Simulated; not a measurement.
Consider the formal loss of a carbene: `FCOC(F)(F)F` → `[CH]F` + `OC(F)(F)F`.

Isolated molecules relaxed with PBE0-D4/def2-TZVP; ΔE leaves out vibrations. CCSD(T)/CBS adds triple-zeta CCSD(T) − MP2 to the extrapolated MP2 energy (def2 sets, frozen cores). This one scheme is used for every species. Functionals use def2-TZVPP. One conformer a species, not always the lowest.

(1) Is it downhill or uphill in electronic energy at CCSD(T)/CBS, and by how much? (An estimate is asked.)

(2) What do these levels give: ωB97M-V, B2PLYP, r2SCAN, CAM-B3LYP, RPA@PBE/def2-TZVPP, SCS-MP2/def2-TZVPP? (An estimate is asked.)

Largest T1 diagnostic among the species: 0.018.

## Answers

(1) The calculation gave: Uphill: ΔE = +82.1 kcal/mol.

(2) Computed: ωB97M-V 82.4, B2PLYP 82.4, r2SCAN 87.7, CAM-B3LYP 84.0, RPA@PBE/def2-TZVPP 76.0, SCS-MP2/def2-TZVPP 83.4 kcal/mol.

From r2SCAN to r2SCAN0 (25 % exact exchange), in def2-TZVPP and without D4, ΔE moves by +0.8 kcal/mol. At CCSD(T), def2-SVP lies +1.3 kcal/mol from the extrapolated value and def2-TZVPP −0.6 kcal/mol. The D4 term adds +2.3 kcal/mol with B3LYP and +1.2 kcal/mol with PBE0; it sums over pairs of atoms, weighted by their polarisabilities, and B3LYP, whose exchange is more repulsive, gets the larger term.

B3LYP here is the variant with VWN-RPA as its local correlation; programs differ in this.

Wall-clock times of runs on species here (3 to 9 atoms): PBE0-D4/def2-TZVPP single point (3 runs), 0.71 to 2.6 s each; B97M-V/def2-TZVPP single point (3 runs), 1.6 to 8.5 s each; PBE0-D4/def2-TZVP relaxation (3 runs), 6 to 31 s each; PBE0-D4/def2-TZVP vibrational analysis (3 runs), 5.5 s to 2.3 min each. They ran on 2 to 4 threads of Arm Neoverse V1 (where recorded). Some hosts were shared with other jobs. The program was a development build.
